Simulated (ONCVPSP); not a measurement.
## Pseudopotential generation for lutetium (Lu): ONCV, PBE, fully relativistic.

ONCVPSP 4.0.1 was run on this input:

```
# ATOM AND REFERENCE CONFIGURATION
# atsym  z   nc   nv     iexc    psfile
  Lu 71.00   10    4        4      upf
#
#   n    l    f
    1    0    2.00
    2    0    2.00
    2    1    6.00
    3    0    2.00
    3    1    6.00
    3    2   10.00
    4    0    2.00
    4    1    6.00
    4    2   10.00
    4    3   14.00
    5    0    2.00
    5    1    6.00
    5    2    2.00
    6    0    1.00
#
# PSEUDOPOTENTIAL AND OPTIMIZATION
# lmax
    2
#
#   l,   rc,      ep,       ncon, nbas, qcut
    0    0.50    0.00    3    7   26.40
    1    1.85    0.00    4    7    7.90
    2    2.45    0.00    4    7    3.70
#
# LOCAL POTENTIAL
# lloc, lpopt,  rc(5),   dvloc0
    4    5    0.45   -1.00
#
# VANDERBILT-KLEINMAN-BYLANDER PROJECTORs
# l, nproj, debl
    0    2    3.90
    1    2    2.10
    2    2    0.40
#
# MODEL CORE CHARGE
# icmod, fcfact, rcfact
    1    0.50    0.00
#
# LOG DERIVATIVE ANALYSIS
# epsh1, epsh2, depsh
   -4.00    5.00    0.02
#
# OUTPUT GRID
# rlmax, drl
    6.00    0.01
#
# TEST CONFIGURATIONS
# ncnf
    4
# nvcnf
#   n    l    f
    4
    5    0    2.00
    5    1    6.00
    5    2    1.00
    6    0    2.00
#
    4
    5    0    2.00
    5    1    6.00
    5    2    1.00
    6    0    1.00
#
    4
    5    0    2.00
    5    1    6.00
    5    2    1.00
    6    0    0.00
#
    5
    5    0    2.00
    5    1    6.00
    5    2    0.00
    6    0    2.00
    6    1    1.00
#
```

Command:

```bash
oncvpspr.x < Lu.dat > Lu.out
```

Output (shortened: citation, most of the input echo, consistency checks and plot data are left out):

```
ONCVPSP  (Optimized Norm-Conservinng Vanderbilt PSeudopotential)
relativistic version 4.0.1

#   n    l    f        energy (Ha)
    1    0    2.00    -2.3212231D+03
    2    0    2.00    -3.9484539D+02
    2    1    6.00    -3.3574943D+02    -3.7682125D+02
    3    0    2.00    -8.9451203D+01
    3    1    6.00    -7.2727229D+01    -8.1487764D+01
    3    2   10.00    -5.7316875D+01    -5.9229217D+01
    4    0    2.00    -1.7780238D+01
    4    1    6.00    -1.2545764D+01    -1.4538988D+01
    4    2   10.00    -6.8580485D+00    -7.2219373D+00
    4    3   14.00    -2.9338439D-01    -3.4930512D-01
    5    0    2.00    -2.2025349D+00
    5    1    6.00    -1.0593120D+00    -1.3102300D+00
    5    2    2.00    -4.5785386D-02    -5.5958902D-02
    6    0    1.00    -1.6308620D-01

Reference configufation results
  iterations    36
  all-electron total energy (Ha)   -1.45809780D+04

Begin loop to  construct optimized pseudo wave functions
and semi-local pseudopoentials for all angular momenta

Calculating optimized projector #   1

 for l=   0

    Fraction of norm inside rc  0.067303
    Optimizing pswf for qcut=  26.37 a_B^-1,  ecut= 347.57 Ha
    Residual kinetic energy error=  1.31D-07 Ha
 ERROR pspot:  first pseudo wave function has node,          program will stop
 ERROR pspot: try changing psp parameters for this l
```

The run stopped because the optimised pseudo-wave of the first projector has a node, so the radial equation cannot be inverted for a potential.

The run took about 0.4 s on one core of a shared server CPU.
